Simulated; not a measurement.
Isomers of CH₆FNSn, relaxed with PBE0-D4/def2-TZVP; electronic energies, one conformer each and not always the lowest. Functionals use def2-TZVPP; CBS adds triple-zeta CCSD(T) − MP2 to the MP2 limit of def2-TZVPP and def2-QZVPP.

Elements past krypton have def2 core potentials. Outer-core shells of Sn are correlated without core-valence functions. Spin–orbit coupling is left out.

Question: Order them by energy at frozen-core CCSD(T)/CBS, lowest first. (Best estimate.)
A. `N[CH](F)[SnH3]`
B. `[CH3][SnH]([NH2])[F]`
C. `FC[NH][SnH3]`
D. `C[NH][SnH2][F]`

Answer: B (0.0 kJ/mol), D (79.1 kJ/mol), C (193.0 kJ/mol), A (227.7 kJ/mol).

Question: How do ωB97M-V, PBE-D4, B3LYP-D4, HF/CBS(def2) place them (kJ/mol, against `[CH3][SnH]([NH2])[F]`)? (Estimate.)

Answer: the program gave:
| isomer | ωB97M-V | PBE-D4 | B3LYP-D4 | HF/CBS(def2) |
| --- | --- | --- | --- | --- |
| `C[NH][SnH2][F]` | 73.2 | 69.5 | 69.2 | 66.3 |
| `FC[NH][SnH3]` | 175.0 | 169.7 | 173.5 | 174.6 |
| `N[CH](F)[SnH3]` | 205.7 | 194.4 | 204.9 | 220.6 |

B3LYP here is the variant with VWN-RPA as its local correlation; programs differ in this.

Wall times of runs on species here (10 atoms): PBE-D4/def2-TZVPP single point (4 runs), 1.7 to 2.1 s each; CCSD(T)/def2-TZVPP single point (4 runs), 1.8 to 2.6 min each. They ran on 4 threads of various AMD EPYC and Arm Neoverse processors. The hosts were shared, so the times are rough. The program was a development build.
